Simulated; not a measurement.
Calculated with an electronic-structure code (gas phase, PBE0-D4/def2-TZVP geometries, no zero-point term in ΔE). CBS: MP2 limit from def2 TZ/QZ plus the TZ coupled-cluster correction, frozen cores. Functionals use def2-TZVPP. B3LYP here is the variant with VWN-RPA as its local correlation; programs differ in this. Each species was taken in one conformer, which may not be the lowest.

Reaction (substitution at a C–N bond): `CC(O)NC=O` + `NC(F)[SiH3]` → `O=CNC(F)[SiH3]` + `CC(N)O`

(1) Is it downhill or uphill in electronic energy at CCSD(T)/CBS, and by how much? (An estimate is asked.)

(2) What do these levels give: PBE-D4, B3LYP-D4, ωB97M-V, HF/def2-TZVPP, CCSD(T)/def2-TZVPP, SCS-MP2/def2-QZVPP? (Estimate.)

Largest T1 diagnostic among the species: 0.015.

Answers

(1) Computed: Uphill: ΔE = +5.0 kJ/mol.

(2) The program gave: PBE-D4 7.8, B3LYP-D4 7.5, ωB97M-V 6.5, HF/def2-TZVPP 6.1, CCSD(T)/def2-TZVPP 4.8, SCS-MP2/def2-QZVPP 5.0 kJ/mol.

Wall-clock times of runs on species here: CCSD(T)/def2-TZVPP single point (4 runs), 2.1 to 5.6 min each. They ran on 2 to 4 threads of various Arm Neoverse and Intel Xeon processors. Shared hosts; development build.
